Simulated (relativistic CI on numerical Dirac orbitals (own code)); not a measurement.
Level scheme of Ra²⁶⁺

Method of calculation: Dirac-Coulomb-Breit CI, KLI orbitals optimised for each configuration, model QED (radiative potential, 1s self-energy scaled to tabulated hydrogen-like ionisation energies), unscaled Slater integrals (own radial code, finite nucleus).

Configuration list (outside the closed core [Kr] 4d10): 4f14 5s2, 4f14 5s 5p, 4f14 5s 5d, 4f13 5s2 5p, 4f14 5s 5f, 4f14 5p 5d, 4f14 5s 5g, 4f13 5s2 5d, 4f14 5s 6s, 4f14 5s 6p, 4f14 5p 5g, 4f14 5d 5f, 4f13 5s2 5f, 4f13 5s2 6s, 4f14 5s 6d, 4f13 5s2 6p, 4f14 5p2, 4f13 5p3, 4f13 5p2 5d, 4f14 5d2, 4f13 5p 5d2, 4f13 5d3, 4f14 5f2, 4f13 5p 5f2, 4f13 5d 5f2, 4f14 5p 5f, 4f13 5p2 5f, 4f13 5p 5d 5f, 4f14 5g2, 4f13 5p 5g2, 4f13 5d 5g2, 4f14 5d 5g, 4f13 5p 5d 5g, 4f13 5d2 5g. Double excitations out of closed p, d and f shells are left out; levels of such configurations are missing from the list, as are those of other unlisted configurations, and high levels can miss mixing partners. These lack a partner that the ground configuration has and come out too high: 4f13 5s2 6s, 4f13 5s2 6p, 4f13 5s2 5f.

```
No.  Configuration  Term  J   E (eV)    %  Next component (%)  Lifetime (s)         jj configuration (%)
  1       4f14 5s2    1S  0    0.000   99       1 4f14 5p2 1S                                closed (99)
  2     4f14 5s 5p   3P°  0   52.320  100                                                 5s 5p1/2 (100)
  3     4f14 5s 5p   3P°  1   56.628   77              23 1P°      8.64e-11                5s 5p1/2 (98)
  4     4f14 5s 5p   3P°  2  105.192  100                          1.44e-06               5s 5p3/2 (100)
  5     4f14 5s 5p   1P°  1  115.287   77              23 3P°      2.72e-12                5s 5p3/2 (98)
  6       4f14 5p2    3P  0  119.608   71               29 1S      1.22e-11                 5p1/2^2 (99)
  7    4f13 5s2 5p    3D  3  149.948   59               27 3F      2.08e-07          4f7/2^7 5p1/2 (100)
  8    4f13 5s2 5p    3G  4  150.444   43               33 1G      9.62e-01          4f7/2^7 5p1/2 (100)
  9    4f13 5s2 5p    3G  3  158.296   76               17 1F      5.01e-06  4f5/2^5 4f7/2^8 5p1/2 (100)
 10    4f13 5s2 5p    3F  2  159.475   41               33 1D      3.57e-08  4f5/2^5 4f7/2^8 5p1/2 (100)
 11       4f14 5p2    3P  1  168.205  100                          3.47e-12            5p1/2 5p3/2 (100)
 12       4f14 5p2    1D  2  169.127   63               33 3P      5.92e-12             5p1/2 5p3/2 (96)
 13     4f14 5s 5d    3D  1  202.020   98    1 4f13 5s2 5p 3D      1.66e-12                5s 5d3/2 (98)
 14    4f13 5s2 5p    3G  5  202.513   99                          1.32e-06           4f7/2^7 5p3/2 (99)
 15    4f13 5s2 5p    1D  2  202.895   47               45 3D      3.01e-11           4f7/2^7 5p3/2 (91)
 16     4f14 5s 5d    3D  2  203.702   72               19 1D      1.69e-12                5s 5d3/2 (86)
 17    4f13 5s2 5p    1F  3  204.127   43               37 3D      7.80e-10           4f7/2^7 5p3/2 (99)
 18    4f13 5s2 5p    3F  4  205.369   72               25 1G      1.22e-06           4f7/2^7 5p3/2 (99)
 19    4f13 5s2 5p    3D  1  209.788   98     1 4f14 5s 5d 3D      1.09e-10   4f5/2^5 4f7/2^8 5p3/2 (98)
 20    4f13 5s2 5p    3G  4  211.488   53               41 1G      1.28e-06   4f5/2^5 4f7/2^8 5p3/2 (99)
 21     4f14 5s 5d    3D  3  211.839   99    1 4f13 5s2 5p 1F      3.58e-12                5s 5d5/2 (99)
 22    4f13 5s2 5p    3F  2  212.643   56               27 3D      1.83e-10   4f5/2^5 4f7/2^8 5p3/2 (96)
 23    4f13 5s2 5p    3F  3  213.497   49               26 1F      4.73e-10   4f5/2^5 4f7/2^8 5p3/2 (99)
 24     4f14 5s 5d    1D  2  213.633   49      26 4f14 5p2 3P      4.66e-12                5s 5d5/2 (67)
 25       4f14 5p2    3P  2  225.944   37               32 1D      1.52e-12                 5p3/2^2 (68)
 26       4f14 5p2    1S  0  227.632   70               29 3P      2.17e-12                 5p3/2^2 (99)
 27     4f14 5p 5d   3F°  2  258.200   76              19 1D°      1.88e-11            5p1/2 5d3/2 (100)
 28     4f14 5p 5d   3D°  1  267.478   54              27 1P°      1.25e-12             5p1/2 5d3/2 (99)
 29     4f14 5p 5d   3F°  3  272.781   57              22 1F°      5.15e-12             5p1/2 5d5/2 (97)
 30     4f14 5p 5d   3P°  2  272.948   47              32 3D°      3.35e-12            5p1/2 5d5/2 (100)
 31    4f13 5s2 5d   3P°  2  299.050   69              24 3D°      1.61e-12           4f7/2^7 5d3/2 (97)
 32    4f13 5s2 5d   3H°  5  300.496   51              40 1H°      1.59e-12           4f7/2^7 5d3/2 (99)
 33    4f13 5s2 5d   3F°  3  301.801   42              41 3D°      1.57e-12           4f7/2^7 5d3/2 (99)
 34    4f13 5s2 5d   3G°  4  302.489   43              27 3F°      1.57e-12           4f7/2^7 5d3/2 (98)
 35    4f13 5s2 5d   3P°  1  308.263   62              36 3D°      1.95e-12   4f5/2^5 4f7/2^8 5d3/2 (61)
 36    4f13 5s2 5d   3H°  4  308.580   85               9 1G°      1.60e-12   4f5/2^5 4f7/2^8 5d3/2 (96)
 37    4f13 5s2 5d   3F°  2  309.581   62              18 3D°      1.69e-12   4f5/2^5 4f7/2^8 5d3/2 (86)
 38    4f13 5s2 5d   3H°  6  309.718   99   1 4f13 5p2 5d 3H°      3.38e-12           4f7/2^7 5d5/2 (99)
 39    4f13 5s2 5d   1D°  2  310.360   78              13 3P°      2.94e-12           4f7/2^7 5d5/2 (85)
 40    4f13 5s2 5d   3G°  3  311.154   70              17 3D°      1.67e-12   4f5/2^5 4f7/2^8 5d3/2 (87)
 41    4f13 5s2 5d   3F°  4  312.013   59              37 1G°      3.29e-12           4f7/2^7 5d5/2 (97)
 42    4f13 5s2 5d   1F°  3  312.146   61              33 3D°      2.91e-12           4f7/2^7 5d5/2 (86)
 43    4f13 5s2 5d   3G°  5  312.420   82              18 1H°      3.32e-12           4f7/2^7 5d5/2 (98)
 44    4f13 5s2 5d   1P°  1  313.687   85               8 3P°      5.95e-13           4f7/2^7 5d5/2 (57)
 45     4f14 5p 5d   3F°  3  314.047   35              31 1F°      1.86e-12             5p3/2 5d3/2 (78)
 46     4f14 5p 5d   3D°  2  314.060   45              34 1D°      1.38e-12             5p3/2 5d3/2 (92)
 47    4f13 5s2 5d   3P°  0  316.026   98    1 4f14 5p 5d 3P°      3.36e-12   4f5/2^5 4f7/2^8 5d5/2 (98)
 48     4f14 5p 5d   3P°  0  316.189   98   1 4f13 5s2 5d 3P°      1.32e-12             5p3/2 5d3/2 (98)
 49     4f14 5p 5d   3P°  1  316.976   65              33 3D°      1.24e-12             5p3/2 5d3/2 (98)
 50     4f14 5p 5d   3F°  4  318.258   85   14 4f14 5s 5f 3F°      2.91e-11             5p3/2 5d5/2 (85)
 51    4f13 5s2 5d   3D°  1  318.289   57              29 3P°      2.06e-12   4f5/2^5 4f7/2^8 5d5/2 (92)
 52    4f13 5s2 5d   3H°  5  318.664   48              42 1H°      3.38e-12   4f5/2^5 4f7/2^8 5d5/2 (99)
 53    4f13 5s2 5d   3D°  2  319.350   49              35 3F°      3.33e-12   4f5/2^5 4f7/2^8 5d5/2 (98)
 54    4f13 5s2 5d   3F°  3  320.382   47              23 3G°      3.33e-12   4f5/2^5 4f7/2^8 5d5/2 (98)
 55    4f13 5s2 5d   3G°  4  320.761   53              32 1G°      3.32e-12   4f5/2^5 4f7/2^8 5d5/2 (99)
 56     4f14 5p 5d   3P°  2  323.998   49              29 1D°      2.10e-12             5p3/2 5d5/2 (92)
 57     4f14 5p 5d   3D°  3  324.730   55   33 4f14 5s 5f 1F°      2.07e-12             5p3/2 5d5/2 (65)
 58       4f13 5p3    3G  5  326.389   51               26 5F                         4f7/2^7 5p3/2 (99)
 59     4f14 5s 5f   3F°  2  326.709   95    2 4f14 5p 5d 1D°      1.60e-12                5s 5f5/2 (95)
 60       4f13 5p3    3D  2  326.962   33               26 1D                         4f7/2^7 5p3/2 (97)
 61       4f13 5p3    3F  3  327.846   37               26 3D                         4f7/2^7 5p3/2 (99)
 62     4f14 5s 5f   3F°  3  327.944   94    4 4f14 5p 5d 3F°      1.52e-12                5s 5f5/2 (51)
 63       4f13 5p3    3F  4  329.102   49               18 5F                         4f7/2^7 5p3/2 (99)
 64     4f14 5s 5f   3F°  4  330.034   85   14 4f14 5p 5d 3F°      1.46e-12                5s 5f7/2 (85)
 65     4f14 5p 5d   1P°  1  332.519   70              16 3P°      1.82e-12             5p3/2 5d5/2 (97)
 66       4f13 5p3    3D  1  334.085   59               26 5F                 4f5/2^5 4f7/2^8 5p3/2 (99)
 67       4f13 5p3    3G  4  335.849   26               23 1G                 4f5/2^5 4f7/2^8 5p3/2 (99)
 68       4f13 5p3    3F  2  336.788   50               21 5F                 4f5/2^5 4f7/2^8 5p3/2 (97)
 69       4f13 5p3    3F  3  337.683   34               28 3G                 4f5/2^5 4f7/2^8 5p3/2 (98)
 70     4f14 5s 5f   1F°  3  338.821   51   36 4f14 5p 5d 1F°      1.05e-12             5p3/2 5d5/2 (33)
```

Energies count from the lowest computed level; ° marks odd parity; lifetimes are radiative, by E1, M1, E2, M2, E3 decay to levels of this space only; some are left blank where a channel outside the calculation adds to the decay or the decay crosses a small, uncertain gap. Filled j subshells are mostly left out of the jj labels.

The mean weight of the leading LS term, summed over parents, in these 70 levels is 65 %, and that of the leading jj configuration (from the same eigenvectors) 92 %, so jj coupling describes them better and the LS labels are nominal.

At this charge energies of transitions that change n are usually good to better than 1 %, and those within a shell (Δn = 0) to a few per cent.

LS names give the leading component of a level, which can be under half, so a name can repeat, a term be missing and a line seem to break the LS rules.

Run time: the calculation behind this took 18 s on one thread of Arm Neoverse V2. The host was shared with other jobs.
